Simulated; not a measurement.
All-electron atom: Bk LXXXVII in [Ne] 3s1 (the NIST ground configuration).

Calculated with a radial shooting solver on a logarithmic mesh with Libxc functionals: scalar-relativistic Kohn-Sham, exchange-only LDA, spin-polarised, spherical densities, point nucleus; open shells are filled with parallel spins first (spin-orbit coupling, left out, can overturn this in heavy ions).

Energy parts (hartree):
| part | energy |
|---|---|
| total | -21008.8092 |
| kinetic | 27143.0338 |
| electron-nucleus | -49205.0551 |
| Hartree | 1240.3230 |
| exchange | -187.1109 |

Orbitals (lengths in bohr, moments of r in powers of bohr; r(90%) holds 90 % of the orbital's charge):
[
 {"orbital": "1s up", "occ.": "1", "eigenvalue (hartree)": "-5195.902", "r(90%)": "0.0234", "<r^2>": "0.0002236", "<r^4>": "1.456e-07"},
 {"orbital": "1s down", "occ.": "1", "eigenvalue (hartree)": "-5195.592", "r(90%)": "0.0234", "<r^2>": "0.0002236", "<r^4>": "1.456e-07"},
 {"orbital": "2s up", "occ.": "1", "eigenvalue (hartree)": "-1245.256", "r(90%)": "0.0816", "<r^2>": "0.003243", "<r^4>": "0.00001839"},
 {"orbital": "2s down", "occ.": "1", "eigenvalue (hartree)": "-1244.968", "r(90%)": "0.0815", "<r^2>": "0.003241", "<r^4>": "0.00001836"},
 {"orbital": "2p up", "occ.": "3", "eigenvalue (hartree)": "-1073.215", "r(90%)": "0.0804", "<r^2>": "0.002961", "<r^4>": "0.00001732"},
 {"orbital": "2p down", "occ.": "3", "eigenvalue (hartree)": "-1072.940", "r(90%)": "0.0803", "<r^2>": "0.002958", "<r^4>": "0.00001728"},
 {"orbital": "3s up", "occ.": "1", "eigenvalue (hartree)": "-510.6758", "r(90%)": "0.185", "<r^2>": "0.01836", "<r^4>": "0.0004966"},
 {"orbital": "3s down", "occ.": "0", "eigenvalue (hartree)": "-508.9333", "r(90%)": "0.185", "<r^2>": "0.01835", "<r^4>": "0.0004962"}
]

The highest occupied level is 3s up at -13896.2 eV. Summed over all electrons, <r^2> = 0.04305 bohr^2, which gives a Langevin (diamagnetic) susceptibility term of -0.0341 x 10^-6 cm^3/mol.

The run behind this took 0.09 s of wall time on one thread (processor not recorded).
